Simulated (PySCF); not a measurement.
C2H10FNSi2. Atoms are numbered in the order given.

```xyz
16

N     -3.5181    -0.4014    -0.3942
C     -2.4463    -0.3249     0.5970
Si    -0.7973     0.0535    -0.2614
C      0.6305    -0.0137     0.9862
Si     2.3294    -0.0801     0.2173
F      2.3547     0.9289    -1.0691
H     -3.3880    -1.2111    -1.0006
H     -4.4281    -0.5198     0.0515
H     -2.3296    -1.2201     1.2495
H     -2.6496     0.5181     1.2818
H     -0.5692    -0.9796    -1.3191
H     -0.8463     1.3933    -0.9059
H      0.5572     0.8626     1.6535
H      0.5082    -0.9117     1.6190
H      3.3969     0.3706     1.1523
H      2.6282    -1.4495    -0.2826
```

Geometry optimised at B3LYP-D3(BJ)/def2-SVP. This is a generated structure with no PubChem entry under its InChIKey; it may be hypothetical. Other conformers were not sampled.

Level of theory: PBE/def2-TZVP in PySCF.

Atomic charges (e):

```tsv
atom	meta-Löwdin	Löwdin
N1	-0.50	-0.18
C2	-0.34	-0.48
Si3	0.59	0.27
C4	-0.70	-0.51
Si5	0.90	0.16
F6	-0.49	___
H7	0.22	0.15
H8	0.22	0.15
H9	0.09	___
H10	0.12	___
H11	-0.10	___
H12	-0.08	___
H13	0.14	___
H14	0.14	___
H15	-0.11	___
H16	-0.11	___
```

**Question.** What belongs in the gaps? (An estimate is asked for; the answer gives what the named calculation found.)

**Answer.** 
- F6, Löwdin: -0.01
- H9, Löwdin: 0.12
- H10, Löwdin: 0.14
- H11, Löwdin: -0.02
- H12, Löwdin: -0.02
- H13, Löwdin: 0.16
- H14, Löwdin: 0.16
- H15, Löwdin: -0.04
- H16, Löwdin: -0.04

**Question.** Give the Mayer and Wiberg (Löwdin basis) orders of the bonds. (The exact figures need the calculation; the answer reports its results.)

**Answer.** 
```
bond     Mayer  Wiberg
-------  -----  ------
N1–C2     1.01    1.48
C2–Si3    0.99    1.13
Si3–C4    0.95    1.15
C4–Si5    1.03    1.23
Si5–F6    1.10    1.70
N1–H7     0.93    0.95
N1–H8     0.93    0.96
C2–H9     0.92    0.87
C2–H10    0.93    0.86
Si3–H11   0.95    0.91
Si3–H12   0.95    0.91
C4–H13    0.91    0.83
C4–H14    0.90    0.83
Si5–H15   0.93    0.93
Si5–H16   0.93    0.93
```
